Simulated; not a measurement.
Molecule: CH$_{7}$N$_{2}$Si, net charge 0, doublet state. It need not be the lowest isomer of its formula. SMILES: C[Si](N)N
Coordinates optimised at B3LYP-D3(BJ)/def2-TZVP:
```xyz
11

Si     0.3851    -0.1565    -0.0847
C     -0.6862    -0.0500    -1.6362
N     -0.5498    -1.0614     1.0606
N      0.7005     1.3556     0.6773
H     -1.6500     0.4059    -1.3891
H     -0.8636    -1.0384    -2.0655
H     -0.2004     0.5641    -2.3954
H     -1.1391    -1.8153     0.7407
H     -0.1669    -1.2691     1.9706
H      0.1495     1.6992     1.4491
H      1.5414     1.8849     0.5262
```
Charge 0, spin multiplicity 2.

Wanted: atomisation energy (electronic, to ground-state atoms), in kcal/mol. Correlated levels leave the core frozen unless marked. UHF or UKS for open shells. Spin-orbit coupling is left out. No relativistic terms. The coupled-cluster limit lacks core correlation, which all-electron functionals hold. Basis-set limits of correlation are two-point, X^-3; Hartree-Fock from the larger set. [CCSD(T)-MP2]/basis is that difference in the basis named.

```
level                                                                 program  atomisation energy (kcal/mol)
-------------------------------------------------------------  --------------  -----------------------------
PBE0-D4/def2-TZVP                                             unnamed + dftd4                          921.8
BHLYP/def2-TZVPD                                                      unnamed                          895.4
B2GP-PLYP/def2-TZVPD                                                  unnamed                          907.9
SCS-MP2/cc-pV(T+d)Z                                                   unnamed                          905.3
RI-MP2/CBS(cc-pV(T+d)Z,cc-pV(Q+d)Z)+[CCSD(T)-MP2]/cc-pV(T+d)Z         unnamed                            ___
```

**Question.** Fill in the missing entries.

**Answer.** 
- RI-MP2/CBS(cc-pV(T+d)Z,cc-pV(Q+d)Z)+[CCSD(T)-MP2]/cc-pV(T+d)Z, atomisation energy (kcal/mol): 923.9
